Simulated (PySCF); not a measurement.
This PySCF input asks for the NMR shieldings of SMILES CCC[SiH2]O[SiH3], C₃H₁₂OSi₂; the geometry comes from GFN2-xTB.

```python
import basis_set_exchange as bse
import numpy as np
from pyscf import gto, dft
from pyscf.prop import nmr

atoms = """
C    -2.667957    0.625750   -0.041833
C    -1.920677   -0.698554    0.034383
C    -0.418502   -0.508666    0.234047
Si    0.466837    0.379404   -1.194618
O     2.069998    0.195038   -1.019238
Si    3.524778   -0.060331   -0.362348
H    -3.741214    0.457730   -0.105578
H    -2.466672    1.225074    0.843710
H    -2.355209    1.191581   -0.915447
H    -2.095164   -1.264589   -0.883229
H    -2.325268   -1.285240    0.864699
H    -0.256370    0.036532    1.167559
H     0.040966   -1.491292    0.372292
H     0.162435   -0.240216   -2.486391
H     0.242055    1.826882   -1.198434
H     3.493660   -1.351806    0.325196
H     4.451668   -0.058852   -1.490113
H     3.785878    1.027873    0.578926
"""
names = dict.fromkeys(["C", "Si", "O", "H"], "pcSseg-1")
basis = {el: gto.basis.parse(bse.get_basis(n, elements=[el], fmt="nwchem")) for el, n in names.items()}
mol = gto.M(atom=atoms, basis=basis, charge=0, verbose=0)
mf = dft.RKS(mol, xc="PBE0")
mf.grids.level = 2
mf.grids.alignment = dft.numint.BLKSIZE   # the property module wants whole blocks of grid points
mf.conv_tol = 1e-9
mf.kernel()

calc = nmr.RKS(mf)   # GIAO
C = mf.mo_coeff
Co = C[:, mf.mo_occ > 0]
resp = mf.gen_response(singlet=True, hermi=2)
def vind(x):   # induced exchange potential for any number of trial vectors
    d = np.einsum("pi,xij,qj->xpq", C, 2 * x.reshape(-1, C.shape[1], Co.shape[1]), Co, optimize=True)
    return np.einsum("xpq,pi,qj->xij", resp(d - d.transpose(0, 2, 1)), C, Co, optimize=True).ravel()
mo1, _ = nmr.rhf.solve_mo1(calc, with_cphf=vind)
sigma = calc.kernel(mo1)
for i, s in enumerate(sigma):   # ppm
    w = np.linalg.eigvalsh((s + s.T) / 2)
    print("%2d %-2s iso %8.1f  s11 %8.1f  s22 %8.1f  s33 %8.1f" % (i, mol.atom_pure_symbol(i), w.mean(), *w))
```

Task: What are the results?

Result: 
```
 0 C  iso    167.6  s11    155.9  s22    163.3  s33    183.7
 1 C  iso    165.6  s11    158.8  s22    167.1  s33    171.0
 2 C  iso    166.5  s11    152.2  s22    158.6  s33    188.7
 3 Si iso    367.5  s11    320.2  s22    367.1  s33    415.1
 4 O  iso    330.6  s11    239.5  s22    365.6  s33    386.7
 5 Si iso    394.4  s11    356.9  s22    361.5  s33    464.8
 6 H  iso     30.5  s11     26.0  s22     27.6  s33     37.9
 7 H  iso     30.9  s11     27.2  s22     29.2  s33     36.2
 8 H  iso     31.1  s11     26.5  s22     30.5  s33     36.1
 9 H  iso     30.2  s11     25.9  s22     29.2  s33     35.6
10 H  iso     30.0  s11     24.4  s22     28.7  s33     36.7
11 H  iso     30.7  s11     26.8  s22     30.2  s33     35.1
12 H  iso     30.5  s11     25.4  s22     29.4  s33     36.5
13 H  iso     26.6  s11     22.6  s22     26.4  s33     30.7
14 H  iso     26.3  s11     21.9  s22     26.7  s33     30.4
15 H  iso     26.6  s11     23.0  s22     25.6  s33     31.3
16 H  iso     26.6  s11     23.0  s22     24.9  s33     31.9
17 H  iso     26.6  s11     23.2  s22     25.1  s33     31.6
```

These numbers come from an equivalent density-fitted implementation of the same equations, which agrees with the script to about 0.01 ppm for H and up to a few tenths of a ppm for heavy atoms, so last digits may differ.

Task: Turn these shieldings into chemical shifts. δ = σ(ref) − σ, references computed at the same level: TMS for 13C (σ = 186.93 ppm), 29Si (σ = 349.16 ppm), 1H (σ = 31.72 ppm); H2O for 17O (σ = 336.08 ppm).

Result: Averaging equivalent atoms: C 1: 21.3; C 2: 20.4; C 0: 19.3; Si 3: -18.3; Si 5: -45.3; O 4: 5.5; H 13/14: 5.26; H 15/16/17: 5.10; H 9/10: 1.62; H 11/12: 1.14; H 6/7/8: 0.91 ppm. Experimental scales use liquid or dissolved standards, which lie at an offset from isolated H2O (liquid H2O: subtract about 36 ppm).

Size and cost of the density-fitted run: 176 basis functions, 20 s wall time on 1 thread of an Arm Neoverse V2, shared host.
